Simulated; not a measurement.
Program: an electronic-structure code. Geometries: PBE0-D4/def2-TZVP. ΔE: electronic, gas phase. CCSD(T)/CBS adds triple-zeta CCSD(T) − MP2 to the extrapolated MP2 energy (def2 sets, frozen cores). This one scheme is used for every species. One conformer a species, not always the lowest.

`CO[SiH](N)Cl` + CH₃SH → `CO[SiH](Cl)SC` + NH₃  (ligand exchange at the Si–N bond)

```tsv
species	CCSD(T)/CBS(def2) energy (Eh)
`CO[SiH](N)Cl`	-920.52349
CH₃SH	-438.22835
`CO[SiH](Cl)SC`	-1302.24211
NH₃	-56.50880
```

**Question.** Work out ΔE.

**Answer.** ΔE = (-1302.24211) + (-56.50880) − (-920.52349) − (-438.22835) = 0.00093 Eh = +2.4 kJ/mol.

Largest T1 diagnostic among the species: 0.011.

From PBE to PBE0 (25 % exact exchange), in def2-TZVPP and without D4, ΔE moves by +3.4 kJ/mol. The D4 term adds −8.6 kJ/mol with B3LYP and −4.9 kJ/mol with PBE0; it sums over pairs of atoms, weighted by their polarisabilities, and B3LYP, whose exchange is more repulsive, gets the larger term.

B3LYP here is the variant with VWN-RPA as its local correlation; programs differ in this.

Wall times of runs on species here: PBE0-D4/def2-TZVP relaxation (4 runs), 2.4 to 87 s each. They ran on 2 to 4 threads of various AMD EPYC, Arm Neoverse and Intel Xeon processors, plus one NVIDIA H100 GPU for one of the runs. Shared hosts and GPUs; development build.
